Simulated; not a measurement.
A set of 12 reactions (isomerisation), with CCSD(T)/CBS values in kJ/mol:

| reaction | ΔE |
| --- | --- |
| `C=[C](N)[AlH2]` → `[NH2][Al]1[CH2][CH2]1` | -55.4 |
| `CSBO` → `COBS` | 38.2 |
| `C[C](=O)[GeH2][F]` → `[F][GeH]1[CH2]C[O]1` | -44.1 |
| `OC1CC[Se]1` → `CO/C=C\[SeH]` | 64.0 |
| `FC1=C[SiH2]1` → `F[SiH]1C=C1` | -225.4 |
| `CB1[SiH2]C[SiH2]1` → `BC(=C)[SiH2][SiH3]` | 43.9 |
| `OC1CC[Se]1` → `C=C([SeH])CO` | 30.6 |
| `CN[SiH2]C=O` → `N[Si]1(O)CC1` | -173.1 |
| `[SiH3][SiH]1O[CH2][AlH]1` → `[CH2]1[AlH][O][SiH2][SiH2]1` | -339.1 |
| `NB/N=C/O` → `N=C(N)BO` | 58.6 |
| `CC1=COC1` → `C=COC=C` | -28.6 |
| `C[SiH2]C=O` → `[SiH3]C1CO1` | 110.6 |

Isolated molecules relaxed with PBE0-D4/def2-TZVP; ΔE leaves out vibrations. CCSD(T)/CBS adds triple-zeta CCSD(T) − MP2 to the extrapolated MP2 energy (def2 sets, frozen cores). This one scheme is used for every species. Double bonds are as drawn, so ΔE can hold a change between cis and trans. DFT in def2-TZVPP. B3LYP here is the variant with VWN-RPA as its local correlation; programs differ in this. For Ge, Se outer-core shells are correlated without core-valence functions, which leaves a few kJ/mol of doubt a bond. Scalar relativity is left out up to krypton. Each species was taken in one conformer, which may not be the lowest.

Question: Give the mean, mean absolute and largest difference (level minus CCSD(T)/CBS, kJ/mol) for: r2SCAN-D4, PBE0-D4, B3LYP-D4, ωB97X-V, ωB97M-V, PBE, r2SCAN, PBE0, B3LYP, HF/def2-TZVPP, MP2/def2-TZVPP, CCSD/def2-TZVPP, CCSD(T)/def2-TZVPP, MP2/CBS(def2). (Estimate.)

Answer: The calculation gave: 
```
             level  mean  mean absolute  largest
         r2SCAN-D4   2.8            6.2     15.4
           PBE0-D4   7.3            9.1     22.9
          B3LYP-D4   3.3           13.8     24.5
           ωB97X-V   4.4            7.0     12.3
           ωB97M-V   2.2            3.5      8.5
               PBE  10.8           13.3     38.4
            r2SCAN   2.9            6.4     15.6
              PBE0   7.3            9.3     22.7
             B3LYP   3.2           15.3    -28.0
     HF/def2-TZVPP  -1.7           21.9    -41.3
    MP2/def2-TZVPP  -1.4            7.1    -13.7
   CCSD/def2-TZVPP   0.0            3.1      7.6
CCSD(T)/def2-TZVPP   1.0            3.0      7.8
     MP2/CBS(def2)  -2.4            9.6    -19.9
```

The largest T1 diagnostic in the set is 0.015, for `NB/N=C/O` (customary mark 0.02).

CCSD(T)/CBS is a level of theory with its own doubt, and the functionals carry their triple-zeta basis error, so these figures describe this set and don't rank the functionals.

Wall times of runs on species here (7 to 14 atoms): PBE0-D4/def2-TZVPP single point (23 runs), 1.1 to 7.5 s each on 2 to 4 threads; r2SCAN-D4/def2-TZVPP single point (23 runs), 1.9 to 11 s each on 2 to 4 threads; wB97X-V/def2-TZVPP single point (23 runs), 2.8 to 18 s each on 2 to 4 threads; wB97M-V/def2-TZVPP single point (23 runs), 3.9 to 26 s each on 2 to 4 threads; PBE0-D4/def2-TZVP relaxation (23 runs), 10 to 98 s each on 2 to 4 threads, plus one NVIDIA H100 GPU for one of the runs; CCSD(T)/def2-TZVPP single point (23 runs), 8 s to 17 min each on 2 to 4 threads, plus one NVIDIA H100 GPU for one of the runs. They ran on various AMD EPYC, Arm Neoverse and Intel Xeon processors (where recorded). Some hosts and some GPUs were shared, so the times are rough. The program was a development build.
